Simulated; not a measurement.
A single point on C6H15F3InP, SMILES `CC[P+](CC)(CC)[In-]([F])([F])[F]`.

```yaml
crystal:
  periodic: [false, false, false]
  atoms:
    - {symbol: C, position_ang: [1.570555, 2.253961, 0.557578]}
    - {symbol: C, position_ang: [0.688868, 1.210207, 1.230268]}
    - {symbol: P, position_ang: [-0.064507, 0.041822, 0.054884]}
    - {symbol: C, position_ang: [-1.278590, 0.985490, -0.919676]}
    - {symbol: C, position_ang: [-1.955314, 0.155102, -2.002201]}
    - {symbol: C, position_ang: [-1.005890, -1.163551, 1.042324]}
    - {symbol: C, position_ang: [-0.119555, -2.083221, 1.871732]}
    - {symbol: In, position_ang: [1.699041, -1.098543, -1.440108]}
    - {symbol: F, position_ang: [1.005475, -0.843367, -3.261353]}
    - {symbol: F, position_ang: [1.700412, -2.964677, -0.823241]}
    - {symbol: F, position_ang: [3.352696, -0.110060, -1.051211]}
    - {symbol: H, position_ang: [1.001657, 2.883626, -0.129513]}
    - {symbol: H, position_ang: [2.010052, 2.909120, 1.311808]}
    - {symbol: H, position_ang: [2.384597, 1.780975, 0.003145]}
    - {symbol: H, position_ang: [1.280471, 0.608841, 1.926002]}
    - {symbol: H, position_ang: [-0.120179, 1.670732, 1.807995]}
    - {symbol: H, position_ang: [-0.731720, 1.818406, -1.370065]}
    - {symbol: H, position_ang: [-2.005173, 1.415533, -0.221422]}
    - {symbol: H, position_ang: [-1.220825, -0.248589, -2.703139]}
    - {symbol: H, position_ang: [-2.525589, -0.674768, -1.579893]}
    - {symbol: H, position_ang: [-2.653720, 0.777733, -2.564176]}
    - {symbol: H, position_ang: [-1.711455, -0.604614, 1.666987]}
    - {symbol: H, position_ang: [-1.596847, -1.748891, 0.332505]}
    - {symbol: H, position_ang: [-0.737164, -2.794187, 2.423399]}
    - {symbol: H, position_ang: [0.562807, -2.650010, 1.233852]}
    - {symbol: H, position_ang: [0.469896, -1.527077, 2.603508]}
basis:
  gaussian: {orbitals: def2-QZVPP}
correlation: {method: mp2}
```

```sh
$ dft run in.yaml --threads 11 --pin off --events-out ev --progress --plain --max-ram 174080MiB --backend cuda --devices 0, --max-vram 75GiB
```

Shortened log:

```
Functional definition: HF
  name "HF"
  cite "Fock, Z. Phys. 61, 126 (1930) doi:10.1007/BF01340294"
  parent pbe
  exchange = exact_x
  correlation = 0
6677 factors; integrals over basis functions are off by at most 5.9e-4 eV
mean field evaluation 1: about -28957.8766 eV, gradient 7.3e1 eV
mean field evaluation 2: about -28958.1920 eV, gradient 7.3e1 eV
mean field evaluation 4: about -28969.5842 eV, gradient 6.8e0 eV
mean field evaluation 8: about -28969.7658 eV, gradient 5.8e-1 eV
mean field -28969.76687824 eV, -1064.6192963620 hartree, gradient 2.8e-6 eV, S^2 0.000000; 0 other end points of the search recorded, 0 dependent functions left out
18 core orbitals not correlated: weight in the atoms' cores, before any rotation towards them, 1.000 or more for the frozen orbitals, at most 0.000 for the correlated occupied ones
reference -28969.76687824 eV, -1064.6192963620 hartree; 39, 39 occupied and 1058, 1058 virtual orbitals, 6677 factors
second order -71.01375100 eV of doubles, -0.00000000 eV of singles
Total energy: -29040.78062924 eV, -1067.2290035764 hartree
```

It took 8 s on 11 threads of an AMD EPYC 7R13 on a shared host and a whole NVIDIA H100 80 GB, with 1.9 GiB of host memory at the peak.
